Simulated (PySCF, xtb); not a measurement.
Ge(H)2(vinyl)(OH) (C2H6GeO), SMILES C=[CH][GeH2][OH]. Other conformers were not sampled.

Harmonic wavenumbers (cm⁻¹) from GFN2-xTB in xtb at its own minimum, in rising order: 43, 157, 204, 246, 437, 503, 546, 576, 617, 708, 789, 818, 918, 992, 1026, 1252, 1404, 1660, 1878, 2027, 3003, 3064, 3091, 3652.

Task: What does PBE-D3(BJ)/def2-SVP run with PySCF give at its own minimum? (The exact figures need the calculation; the answer reports its results.)

Result: 66, 152, 188, 248, 464, 518, 587, 665, 682, 785, 820, 908, 943, 970, 997, 1223, 1367, 1618, 2041, 2109, 3044, 3073, 3136, 3734. Paired by order, the mean absolute difference is 45 cm⁻¹ and the zero-point energies are 42.3 and 43.4 kcal/mol.
